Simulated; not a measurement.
Isolated molecules relaxed with PBE0-D4/def2-TZVP; ΔE leaves out vibrations. CCSD(T)/CBS adds triple-zeta CCSD(T) − MP2 to the extrapolated MP2 energy (def2 sets, frozen cores). DFT in def2-TZVPP. One conformer a species, not always the lowest.

`CCCOC` + `[SH][Al]([Cl])[Cl]` → `C[S][Al]([Cl])[Cl]` + `CCCO`  (substitution at a C–O bond)

`CCCOC`:

Cartesian coordinates in Å:
```
C -1.908 -0.365 -1.231
C -0.583 -0.852 -0.670
C 0.112 0.210 0.147
O 1.326 -0.299 0.635
C 2.026 0.635 1.405
H -2.595 -0.072 -0.432
H -2.398 -1.144 -1.818
H -1.770 0.502 -1.882
H -0.737 -1.732 -0.038
H 0.084 -1.161 -1.480
H 0.298 1.105 -0.470
H -0.530 0.527 0.986
H 2.949 0.163 1.742
H 2.279 1.532 0.821
H 1.447 0.951 2.285
```

`[SH][Al]([Cl])[Cl]`:

Cartesian coordinates in Å:
```
S 0.868 -1.118 -0.979
Al 0.064 0.324 0.410
Cl 1.313 1.127 1.861
Cl -1.929 0.914 0.312
H -0.315 -1.247 -1.605
```

`C[S][Al]([Cl])[Cl]`:

Cartesian coordinates in Å:
```
C -1.137 -0.313 -0.852
S -0.941 0.349 0.836
Al 1.191 0.404 1.097
Cl 1.971 1.066 2.906
Cl 2.494 -0.180 -0.424
H -1.818 0.345 -1.390
H -0.190 -0.362 -1.384
H -1.570 -1.310 -0.789
```

`CCCO`:

```xyz
12

C    -0.977    1.022    0.571
C     0.276    0.481   -0.097
C     0.200   -1.014   -0.337
O     1.330   -1.530   -1.007
H    -1.149    0.543    1.539
H    -0.904    2.098    0.742
H    -1.861    0.844   -0.047
H     1.152    0.699    0.526
H     0.444    0.979   -1.057
H     0.037   -1.536    0.619
H    -0.655   -1.246   -0.977
H     2.107   -1.341   -0.475
```

```
          level  ΔE (kJ/mol)  difference from CCSD(T)/CBS
    LDA (SPW92)        -15.7                          5.8
      revPBE-D4        -22.5                         -1.0
     r2SCAN0-D4        -18.6                          2.9
       BHLYP-D4        -15.7                          5.8
   CAM-B3LYP-D4        -13.2                          8.3
        ωB97X-V        -15.8                          5.7
        ωB97M-V        -18.1                          3.4
            PBE        -20.3                          1.2
         r2SCAN        -18.0                          3.5
           PBE0        -19.7                          1.8
        r2SCANh        -18.1                          3.4
 MP2/def2-TZVPP        -21.2                          0.3
CCSD/def2-TZVPP        -14.5                          7.0
  HF/def2-QZVPP         -7.9                         13.6
   HF/CBS(def2)         -7.9                         13.6
 CCSD/CBS(def2)        -19.7                          1.8
    CCSD(T)/CBS        -21.5                            0
```

Largest T1 diagnostic among the species: 0.009.

Leaving LDA and LC-ωPBE aside and taking each functional with its dispersion term where it has one, the values spread over 9.3 kJ/mol, from revPBE-D4 to CAM-B3LYP-D4. LDA lies +4.7 kJ/mol from PBE without D4. In def2-TZVPP, CCSD(T) changes the Hartree–Fock value by −8.6 kJ/mol (the triples alone add −1.8 kJ/mol) and MP2 changes it by −13.5 kJ/mol. At CCSD(T), def2-SVP lies +19.2 kJ/mol from the extrapolated value and def2-TZVPP +5.2 kJ/mol.

CCSD(T)/CBS has its own doubt, a few kJ/mol and more with outer-core shells, so smaller differences from it don't rank the levels.

Wall-clock times of runs on species here (5 to 15 atoms): revPBE-D4/def2-TZVPP single point (4 runs), 1.1 to 8.6 s each on 2 to 4 threads; LC-wPBE/def2-TZVPP single point (3 runs), 1.4 to 12 s each on 4 threads; r2SCAN0-D4/def2-TZVPP single point (4 runs), 3.1 to 25 s each on 2 to 4 threads; wB97X-V/def2-TZVPP single point (4 runs), 4 to 26 s each on 2 to 4 threads; PBE0-D4/def2-TZVP relaxation (4 runs), 8.5 to 98 s each on 2 to 4 threads; PBE0-D4/def2-TZVP vibrational analysis (4 runs), 32 s to 4.3 min each on 2 to 4 threads. They ran on various AMD EPYC and Arm Neoverse processors (where recorded). Some hosts were shared, and the program was a development build.
